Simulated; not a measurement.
def2 core potentials replace the inner electrons of Sn.

Cartesian coordinates (Å):
```xyz
53

Sn     3.0236     0.0200    -0.4582
Sn     1.3670     2.8375    -0.0180
Sn    -1.8935     2.8186    -0.4555
Sn    -3.5109    -0.0182    -0.0266
Sn    -1.8617    -2.8327    -0.4812
Sn     1.3988    -2.8198    -0.0447
O      2.3201     1.3380     1.0697
O     -0.4084     2.8892     1.0779
O     -2.7069     1.5639     1.0686
O     -2.6888    -1.6009     1.0539
O     -0.3753    -2.9007     1.0515
O      2.3351    -1.3205     1.0575
Sn     1.6748    -0.0016     2.6149
Sn    -1.2625     1.6916     2.6538
Sn    -1.2434    -1.7268     2.6381
O     -0.2859    -0.0082     1.8143
O      0.6567     1.5778     3.6538
O     -2.1685    -0.0272     3.5952
O      0.6712    -1.5975     3.6446
O      2.1894     1.5927    -1.5459
O     -0.1173     2.9070    -1.5445
O     -2.8320     1.3162    -1.5503
O     -2.8172    -1.3313    -1.5625
O     -0.0851    -2.8915    -1.5714
O      2.2071    -1.5516    -1.5607
Sn     0.7364     1.7249    -3.1310
Sn    -2.2103     0.0032    -3.1392
Sn     0.7554    -1.6852    -3.1470
O     -0.2401     0.0105    -2.3247
O     -1.1813     1.6302    -4.1114
O     -1.1629    -1.6024    -4.1272
O      1.6221     0.0293    -4.1253
H      4.7261     0.0300    -0.5869
H      2.2095     4.3160     0.1349
H     -2.7482     4.2917    -0.5930
H     -5.2142    -0.0286     0.1043
H     -2.6997    -4.3141    -0.6315
H      2.2574    -4.2905     0.0943
H     -1.9624     2.9176     3.6281
H     -1.9300    -2.9703     3.5997
H      1.0549     2.2051     4.2879
H     -2.6981    -0.0345     4.4158
H      1.0866    -2.2437     4.2482
H      1.4428     2.9676    -4.0805
H     -3.6322    -0.0005    -4.1000
H      1.4755    -2.9114    -4.1074
H     -1.5312     2.2329    -4.7955
H     -1.5078    -2.2059    -4.8131
H      2.3394     0.0362    -4.7879
C      3.5625    -0.0064     3.7948
F      4.6244     0.0280     2.9694
F      3.6327    -1.1216     4.5459
F      3.6066     1.0683     4.6041
```
Charge +2, spin multiplicity 1.

Problem. Estimate the vertical electron affinity (Delta-SCF), LUMO, total energy, HOMO–LUMO gap and HOMO that PBE0-D3(BJ)/def2-SVP // PBE-D3(BJ)/def2-SVP run with an electronic-structure code returns for this input.

Solution. 
| Property | Result |
|---|---|
| vertical electron affinity (Delta-SCF) | 6.61 eV |
| LUMO | -7.64 eV |
| total energy | -4421.1080 Ha |
| HOMO–LUMO gap | 5.68 eV |
| HOMO | -13.32 eV |
